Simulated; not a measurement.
Task: Coulomb parameter of the 5f shell of the mendelevium ion Md3+ in the model configuration [Rn] 5f11 7p1, as a second difference U = [E(n + 1) + E(n - 1) - 2 E(n)] / (1)^2 with all orbitals relaxed. "Bare": the charge of the atom changes with n. "Screened": the 7p shell takes up the change at fixed total charge, which measures U(5f,5f) + U(7p,7p) - 2 U(5f,7p). Method: scalar-relativistic Kohn-Sham, PBEsol, spin-unpolarised, spherical densities, finite nucleus; Fermi nuclear charge, rms radius 5.89 fm (estimated from 0.836 A^(1/3) + 0.57 fm); computed with a radial shooting solver on a logarithmic mesh with Libxc functionals. Estimate both.

Result: U(bare) = 16.765 eV, U(screened by 7p) = 6.533 eV, against the Slater integral F0(5f,5f) = 24.709 eV with frozen orbitals.

Cost: 5 timed runs behind this took 0.23 to 0.24 s of wall time each (median 0.24 s), on one thread (processor not recorded).
